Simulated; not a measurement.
All-electron atom: neutral moscovium in [Rn] 5f14 6d10 7s2 7p2 6f1 (a chosen configuration; the ground configuration is not known). All-electron calculation, Dirac Kohn-Sham, PW91, spin-unpolarised, spherical densities, point nucleus; open shells fill j = l - 1/2 first. Program: a radial shooting solver on a logarithmic mesh with Libxc functionals. Some entries of the table are withheld. Estimate them.

orbital  occ.  eigenvalue (hartree)  <r> (bohr)  r(max) (bohr)
1s1/2       2             -7651.847    0.009182       0.004770
2s1/2       2             -1577.424     0.03775        0.03245
2p1/2       2             -1527.381     0.02917        0.02079
2p3/2       4             -1058.376     0.04325        0.03350
3s1/2       2             -425.0879      0.1009        0.09428
3p1/2       2             -403.3554     0.09337        0.08579
3p3/2       4             -289.2620      0.1185         0.1103
3d3/2       4             -259.9472      0.1008        0.08317
3d5/2       6             -241.3732      0.1075        0.08900
4s1/2       2             -123.2768      0.2169         0.2094
4p1/2       2             -113.1020      0.2129            (1)
4p3/2       4             -80.29693      0.2584            (2)
4d3/2       4                   (3)      0.2495            (4)
4d5/2       6                   (5)      0.2612            (6)
4f5/2       6             -42.09128      0.2401         0.2002
4f7/2       8             -40.58590      0.2456         0.2049
5s1/2       2             -33.09019      0.4275         0.4162
5p1/2       2             -28.59581      0.4346         0.4204
5p3/2       4             -19.01887      0.5225         0.5032
5d3/2       4             -12.90695      0.5491         0.5177
5d5/2       6             -11.59422      0.5742         0.5401
6s1/2       2              -6.63610      0.8592         0.8151
6p1/2       2              -4.98178      0.9132         0.8539
5f5/2       6              -4.32131      0.6505         0.5730
5f7/2       8              -4.03009      0.6658         0.5849
6p3/2       4              -2.84770       1.138          1.045
6d3/2       4              -1.02028       1.424          1.219
6d5/2       6              -0.84069       1.527          1.291
7s1/2       2              -0.82010       2.044          1.806
7p1/2       2              -0.45257       2.458          2.081
7p3/2       0              -0.24527       3.413          2.801
6f5/2       1              -0.01584         (7)          16.25
6f7/2       0              -0.01583         (8)          16.25

Answer. 
(1) 4p1/2 r(max) (bohr): 0.2043
(2) 4p3/2 r(max) (bohr): 0.2489
(3) 4d3/2 eigenvalue (hartree): -65.95084
(4) 4d3/2 r(max) (bohr): 0.2349
(5) 4d5/2 eigenvalue (hartree): -60.87859
(6) 4d5/2 r(max) (bohr): 0.2460
(7) 6f5/2 <r> (bohr): 16.93
(8) 6f7/2 <r> (bohr): 16.94

Time and hardware: the calculation behind this took 0.27 s of wall time on one thread (processor not recorded).
